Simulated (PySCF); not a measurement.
**Spin states and ions at one geometry of [Tl(CN)2]+**

PySCF 2.14.0, RKS PBE, Tl def2-SVP with ECP60, C def2-SVP, N def2-SVP; non-relativistic Hamiltonian with scalar-relativistic core potentials where named; density fitting; no spin-orbit coupling; singlets restricted, open shells unrestricted. The geometry is relaxed for charge +1, singlet, vacuum:

```xyz
5

Tl    0.0000    0.0000    0.6823
C     2.0511    0.0000    0.6832
N     3.2271    0.0000    0.6859
C    -2.0511    0.0000    0.6832
N    -3.2271    0.0000    0.6859
```

Energies count from the relaxed state; an electron taken off or put on is at rest in vacuum. Charges and spins are Mulliken's.

Problem. Order these states by energy, lowest first.
A. charge +1, triplet, vacuum
B. charge +2, doublet, vacuum
C. charge +1, singlet, vacuum
D. charge 0, doublet, vacuum

Solution. D (-6.94 eV), C (0.00 eV), A (4.88 eV), B (17.25 eV).

Problem. How do charge and spin on the first atom follow?

Solution. 
```tsv
state	spin squared	charge on Tl1 (e)	spin on Tl1 (e)	dipole about the centre of mass (D)
charge +1, singlet, vacuum	0.00	0.70	0.00	0.01
charge +1, triplet, vacuum	2.01	0.43	0.65	0.01
charge +2, doublet, vacuum	0.77	0.91	0.02	0.00
charge 0, doublet, vacuum	0.75	0.10	0.76	0.01
```

With an electron taken off (doublet) the charges change, summed by element, by Tl +0.21 e, C +0.36 e, N +0.44 e. The vertical ionisation energy is 17.25 eV, against −ε(HOMO) = 14.15 eV of the relaxed state. The level lies 3.1 eV too high, as is usual for semilocal functionals and global hybrids, which keep a self-interaction error.

With an electron put on (doublet) the charges change, summed by element, by Tl -0.60 e, C -0.09 e, N -0.31 e. The vertical electron affinity is 6.94 eV, against −ε(LUMO) = 9.60 eV of the relaxed state.

Open shells may have lower solutions than those found. Hard to converge, so the more doubtful: charge +1, triplet, vacuum.

Time and hardware: 5 timed runs behind this (inputs of 5 atoms) took 1.5 to 26 s of wall time each (median 4.4 s), on 2 threads of Arm Neoverse V2. The hosts were shared, so the times are rough.
